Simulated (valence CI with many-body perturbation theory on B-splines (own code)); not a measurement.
**Energy levels of Fm⁸⁶⁺**

Computed by relativistic CI+MBPT: four valence electrons over a frozen Dirac-Fock core [Ne], a basis of 11 s, 11 p, 10 d, 8 f, 5 g, 2 h functions for each j, with the one-electron correlation potential Σ1, the two-electron term Σ2, the three-electron term Σ3, Breit, model QED; selected CI, second order for the rest, scaled by the run's own slope (own B-spline code, finite nucleus).

No measured spectrum was set against this ion. As an estimate, large intervals hold to a few tenths of a per cent, small ones and those within an open d or f shell to about a per cent. Among the levels kept, up to 610 cm⁻¹ of a level comes from second order outside the variational space, and about a tenth of that is noise between levels of different J, which matters for small intervals.

Levels 46 to 90 of 165, with energies above the lowest level, (3s^2 3p1/2^2) J=0. "Leading %" is the weight of the configuration and term that name the level; weights of strongly mixed levels are sums over their largest components and can fall short, so below about 35 % the name and the second component can differ from the true leading terms, or belong to a minority configuration. In the jj column 3d3/2^4 stands for four electrons in 3d with j = 3/2.

```tsv
No.	Configuration	Term	J	E (× 10³ cm⁻¹)	Leading %	Leading jj	g
46	3s2.3d2	3F	2	31782	34	3s^2 3d3/2^2 (49 %)	0.882
47	3s2.3d2	3P	0	32078	36	3s^2 3d3/2^2 (56 %)	
48	3s.3p2.3d	5D	4	32963	46	3s 3p1/2 3p3/2 3d5/2 (99 %)	1.363
49	3s.3p.3d2	5G°	2	32973	30	3s 3p1/2 3d3/2^2 (69 %)	0.728
50	3p3.3d	3P°	0	33209	44	3p1/2^2 3p3/2 3d3/2 (68 %)	
51	3s.3p2.3d	3P	2	33211	34	3s 3p1/2 3p3/2 3d5/2 (96 %)	1.340
52	3s.3p2.3d	3G	5	33231	64	3s 3p1/2 3p3/2 3d5/2 (100 %)	1.243
53	3s.3p.3d2	5G°	3	33245	13	3s 3p1/2 3d3/2^2 (64 %)	0.983
54	3s.3p.3d2	5G°	2	33256	22	3p1/2^2 3p3/2 3d3/2 (51 %)	0.819
55	3p3.3d	3D°	1	33307	28	3p1/2^2 3p3/2 3d3/2 (82 %)	1.012
56	3s.3p2.3d	3F	3	33318	37	3s 3p1/2 3p3/2 3d5/2 (99 %)	1.307
57	3s.3p2.3d	3D	3	33442	59	3s 3p1/2 3p3/2 3d5/2 (96 %)	1.257
58	3p3.3d	3F°	3	33449	17	3p1/2^2 3p3/2 3d3/2 (63 %)	1.021
59	3s.3p2.3d	3P	1	33475	32	3s 3p1/2 3p3/2 3d5/2 (99 %)	1.158
60	3s.3p2.3d	3F	4	33496	42	3s 3p1/2 3p3/2 3d5/2 (95 %)	1.158
61	3s.3p2.3d	1D	2	33540	34	3s 3p1/2 3p3/2 3d5/2 (97 %)	1.097
62	3s.3p2.3d	3D	3	33604	31	3s 3p1/2 3p3/2 3d5/2 (83 %)	1.160
63	3s.3p2.3d	3F	4	33631	48	3s 3p1/2 3p3/2 3d5/2 (84 %)	1.144
64	3s.3p2.3d	3P	1	33663	19	3s 3p1/2 3p3/2 3d5/2 (83 %)	1.062
65	3s.3p.3d2	3D°	1	33770	35	3s 3p1/2 3d3/2^2 (97 %)	0.742
66	3s.3p.3d2	3P°	0	33786	35	3s 3p1/2 3d3/2^2 (68 %)	
67	3s2.3d2	3P	2	33804	14	3s 3p1/2 3p3/2 3d5/2 (70 %)	1.165
68	3s.3p2.3d	3F	3	33818	21	3s 3p1/2 3p3/2 3d5/2 (81 %)	1.115
69	3s.3p2.3d	3D	1	33820	27	3s 3p1/2 3p3/2 3d5/2 (91 %)	1.182
70	3s.3p2.3d	3P	0	33848	53	3s 3p1/2 3p3/2 3d5/2 (96 %)	
71	3s.3p.3d2	3P°	1	33866	24	3s 3p1/2 3d3/2^2 (85 %)	1.120
72	3s.3p.3d2	3D°	2	33907	15	3s 3p1/2 3d3/2^2 (82 %)	1.106
73	3s.3p2.3d	3D	2	33952	33	3s 3p1/2 3p3/2 3d5/2 (99 %)	1.156
74	3s2.3d2	3F	3	34228	60	3s^2 3d3/2 3d5/2 (60 %)	1.060
75	3s2.3d2	1G	4	34311	61	3s^2 3d3/2 3d5/2 (80 %)	1.046
76	3s2.3d2	3P	2	34333	34	3s^2 3d3/2 3d5/2 (67 %)	1.149
77	3s2.3d2	3P	1	34384	74	3s^2 3d3/2 3d5/2 (74 %)	1.456
78	3s.3p.3d2	5G°	3	35785	30	3s 3p1/2 3d3/2 3d5/2 (94 %)	1.090
79	3p3.3d	3F°	4	35828	28	3p1/2^2 3p3/2 3d5/2 (57 %)	1.165
80	3p2.3d2	3F	2	35831	41	3p1/2^2 3d3/2^2 (99 %)	0.759
81	3s.3p.3d2	5D°	2	35833	18	3s 3p1/2 3d3/2 3d5/2 (83 %)	1.214
82	3s.3p.3d2	5D°	1	35907	36	3s 3p1/2 3d3/2 3d5/2 (98 %)	1.752
83	3s.3p.3d2	5G°	4	35938	31	3s 3p1/2 3d3/2 3d5/2 (78 %)	1.132
84	3p3.3d	3D°	2	36024	19	3p1/2^2 3p3/2 3d5/2 (67 %)	1.176
85	3s.3p.3d2	3G°	3	36138	34	3s 3p1/2 3d3/2 3d5/2 (86 %)	1.058
86	3p3.3d	3D°	3	36145	15	3s 3p1/2 3d3/2 3d5/2 (51 %)	1.129
87	3s.3p.3d2	3G°	5	36146	33	3s 3p1/2 3d3/2 3d5/2 (100 %)	1.091
88	3p2.3d2	3P	0	36147	59	3p1/2^2 3d3/2^2 (99 %)	
89	3s.3p.3d2	3H°	4	36189	46	3s 3p1/2 3d3/2 3d5/2 (94 %)	0.928
90	3s.3p.3d2	3D°	2	36227	24	3s 3p1/2 3d3/2 3d5/2 (98 %)	1.020
```

Where two levels of one J and parity lie close, their mixing, g and order are uncertain.

The run behind this took 1.8 min (wall time) on one thread of Arm Neoverse V2. The host was shared, so the time is rough.
